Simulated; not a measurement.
Species: Db+. Configuration: [Hg] 5f14 6p5.5 6d2 7s2 7p0.5 (fractional occupations, a model configuration). Method: scalar-relativistic Kohn-Sham, AM05, spin-unpolarised, spherical densities, point nucleus; computed with a radial shooting solver on a logarithmic mesh with Libxc functionals.

Radial electron density D(r) = 4 pi r^2 rho(r):

r (bohr),D(r) (e/bohr)
0.0024,106.9
0.002816,119.8
0.003332,132.8
0.00391,143.9
0.004588,152.7
0.005384,158.3
0.006369,160.2
0.007474,157.8
0.008771,152.1
0.01029,144.8
0.01208,138.4
0.01429,136.5
0.01677,142.3
0.01968,156.7
0.02309,177.6
0.02732,200.1
0.03206,213.7
0.03762,213.2
0.04415,198.9
0.0518,179.9
0.06128,170.3
0.07191,179.9
0.08439,200.7
0.09904,212.4
0.1172,197.5
0.1375,165.1
0.1613,142.0
0.1893,145.1
0.2222,159.8
0.2628,154.5
0.3084,121.0
0.3619,82.50
0.4247,62.77
0.5024,61.12
0.5896,60.68
0.6919,52.54
0.812,40.30
0.9529,29.36
1.127,20.67
1.323,14.18
1.552,9.075
1.822,5.547
2.155,3.400
2.529,2.285
2.968,1.551
3.482,0.9659
4.087,0.5199
4.834,0.2271
5.673,0.08731
6.657,0.02843
7.813,0.007633
9.242,0.001468
10.85,0.0002197

D(r) has 5 maxima, at r = 0.00627, 0.0344, 0.0990, 0.237, 0.544 bohr, and minima at 0.0137, 0.0613, 0.171, 0.468 bohr, inside which lie 1.79, 10.63, 30.27, 63.20 electrons.

Time and hardware: the run behind this needed 0.26 s (wall time) on one thread (processor not recorded).
